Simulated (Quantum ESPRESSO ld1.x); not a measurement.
Results of a calculation; reference values are marked as such.
Species: Pa4+. Configuration: [Rn] 5f1 (the NIST ground configuration). Level of theory: Dirac Kohn-Sham, LDA (Slater exchange, Perdew-Zunger correlation), spin-unpolarised, spherical densities, point nucleus; open shells fill j = l - 1/2 first (ld1.x of Quantum ESPRESSO 7.5).

Unscreened Slater integrals over Kohn-Sham orbitals (eV). Large and small components are both included. Empty in this configuration: 5f7/2.

| integral | value |
|---|---|
| F0(5f5/2,5f5/2) | 17.932 |
| F2(5f5/2,5f5/2) | 8.9719 |
| F4(5f5/2,5f5/2) | 5.8455 |
| F0(5f5/2,6p3/2) | 14.884 |
| F2(5f5/2,6p3/2) | 6.8580 |
| G2(5f5/2,6p3/2) | 4.6877 |
| G4(5f5/2,6p3/2) | 3.4726 |
| F0(5f5/2,6p1/2) | 16.052 |
| G2(5f5/2,6p1/2) | 5.9797 |
| F0(5f5/2,6s1/2) | 17.040 |
| G3(5f5/2,6s1/2) | 5.7411 |
| F0(5f5/2,5f7/2) | 17.761 |
| F2(5f5/2,5f7/2) | 8.8837 |
| F4(5f5/2,5f7/2) | 5.7863 |
| G2(5f5/2,5f7/2) | 8.8754 |
| G4(5f5/2,5f7/2) | 5.7819 |
| G6(5f5/2,5f7/2) | 4.2354 |
| F0(6p3/2,6p3/2) | 13.412 |
| F2(6p3/2,6p3/2) | 7.3901 |
| F0(6p3/2,6p1/2) | 14.107 |
| G2(6p3/2,6p1/2) | 7.3700 |
| F0(6p3/2,6s1/2) | 14.642 |
| G1(6p3/2,6s1/2) | 8.8214 |
| F0(6p3/2,5f7/2) | 14.799 |
| F2(6p3/2,5f7/2) | 6.8922 |
| G2(6p3/2,5f7/2) | 4.8126 |
| G4(6p3/2,5f7/2) | 3.5495 |
| F0(6p1/2,6p1/2) | 14.989 |
| F0(6p1/2,6s1/2) | 15.684 |
| G1(6p1/2,6s1/2) | 10.802 |
| F0(6p1/2,5f7/2) | 15.943 |
| G4(6p1/2,5f7/2) | 4.3837 |
| F0(6s1/2,6s1/2) | 16.524 |
| F0(6s1/2,5f7/2) | 16.907 |
| G3(6s1/2,5f7/2) | 5.7899 |
| F0(5f7/2,5f7/2) | 17.595 |
| F2(5f7/2,5f7/2) | 8.8024 |
| F4(5f7/2,5f7/2) | 5.7327 |
| F6(5f7/2,5f7/2) | 4.1988 |

The run behind this took 0.75 s of wall time on one thread (processor not recorded).
